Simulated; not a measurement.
`[NH2][AlH2]` + `O[SiH2][AlH2]` → `[AlH2][O][SiH2][AlH2]` + NH₃ at 600 K and 1 bar (ligand exchange at the Al–N bond).

Program: an electronic-structure code. Geometries: PBE0-D4/def2-TZVP. ΔE: electronic, gas phase. CCSD(T)/CBS is the MP2 limit (def2-TZVPP, def2-QZVPP) plus CCSD(T) − MP2 in def2-TZVPP, frozen cores. This one scheme is used for every species. Each species was taken in one conformer, which may not be the lowest.

| species | CCSD(T)/CBS energy (Eh) | H − E (kJ/mol) | S (J/(mol·K)) |
| --- | --- | --- | --- |
| `[NH2][AlH2]` | -299.14566 | 138.4 | 305.0 |
| `O[SiH2][AlH2]` | -609.28590 | 169.1 | 403.1 |
| `[AlH2][O][SiH2][AlH2]` | -851.94680 | 197.3 | 504.0 |
| NH₃ | -56.50880 | 112.4 | 219.5 |

H − E and S are ideal-gas, rigid-rotor, harmonic terms from PBE0-D4/def2-TZVP, for one conformer and one mirror image of each species. 1 Eh = 2625.50 kJ/mol, R = 8.31446 J/(mol·K).

By hand: ΔE, ΔH, ΔS and ΔG.

ΔE = (-851.94680) + (-56.50880) − (-299.14566) − (-609.28590) = -0.02404 Eh = -63.1 kJ/mol. Δ(H − E) = 197.3 + 112.4 − 138.4 − 169.1 = 2.2, so ΔH = -60.9 kJ/mol. ΔS = 504.0 + 219.5 − 305.0 − 403.1 = 15.4 J/(mol·K). ΔG = -60.9 − 600 × (15.4)/1000 = -70.1 kJ/mol.

By hand: the equilibrium constant, and the temperature at which ΔG would vanish if ΔH and ΔS stayed fixed.

log₁₀ K = −ΔG/(RT ln 10) = 6.1. ΔH and −TΔS have one sign here, so there is no such temperature.

ΔH outweighs TΔS. A doubt of 5 kJ/mol in ΔE shifts log₁₀ K by 0.4 here. Other conformers and mirror images would add mixing entropy, several J/(mol·K) or more a flexible species. Modes under 60 cm⁻¹, often nearly free rotors, make the harmonic entropy too high. These are equilibria of isolated gas molecules and say nothing of rates. Largest T1 diagnostic: 0.013 (customary marks: 0.02 for closed shells, 0.045 for open ones).

Wall times of runs on species here (4 to 10 atoms): PBE0-D4/def2-TZVPP single point (4 runs), 0.46 to 4.2 s each; PBE0-D4/def2-TZVP relaxation (4 runs), 2.4 to 71 s each; MP2/def2-QZVPP single point (2 runs), 21 to 26 s each; CCSD(T)/def2-TZVPP single point (4 runs), 1.6 s to 6.9 min each; CCSD(T)/def2-QZVPP single point (2 runs), 10 to 77 s each; PBE0-D4/def2-TZVP vibrational analysis (4 runs), 7.5 s to 2.8 min each. They ran on 2 threads of various AMD EPYC and Arm Neoverse processors (where recorded). Some hosts were shared, and the program was a development build.
